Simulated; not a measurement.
A made-up structure of C2H5OSi (charge +1), singlet:

C1  (0.520, 0.931, -0.223)
Si2  (-0.694, -0.246, 0.315)
C3  (0.859, -0.678, -0.406)
O4  (-2.057, -0.715, 0.933)
H5  (-2.102, -1.599, 1.331)
H6  (1.149, 1.460, 0.491)
H7  (0.925, -1.022, -1.437)
H8  (1.680, -1.049, 0.205)
H9  (-2.777, -0.168, 1.273)
(Å)

It is relaxed with PBE-D4/def2-SVP and then PBE0-D4/def2-TZVP. Atoms count as bonded within 1.22 times the sum of their covalent radii (H–H: 0.88 Å). The end point is not checked to be a true minimum.

(1) Does its bonding change? (A judgement: the text doesn't fix the answer.)

## Answers

(1) Computed: Yes. Formed: none; broken: Si2–C3.

Where it ends: The first stage lowers the energy by 4.86 eV in 21 steps. It ends as C₂H₅OSi ([CH2][CH][Si][OH2]), total charge +1:
C1  (0.357, -0.130, 0.245)
Si2  (-1.049, -1.142, -0.314)
C3  (1.441, -0.390, -0.510)
O4  (-2.253, -0.459, 0.986)
H5  (-3.174, -0.756, 1.040)
H6  (0.432, 0.600, 1.048)
H7  (1.416, -1.113, -1.326)
H8  (2.399, 0.099, -0.355)
H9  (-2.065, 0.205, 1.668)
(Å)

Labels in which every atom is bracketed show which atoms are joined, not bond orders.

For scale, one of the runs: PBE0-D4/def2-TZVP relaxation, 160 basis functions, launched by `dft run in.yaml --threads 2 --pin off --events-out ev --progress --plain --max-ram 4352MiB`. The run took about 30 s on 2 CPU threads of an Arm Neoverse V1 (shared host).
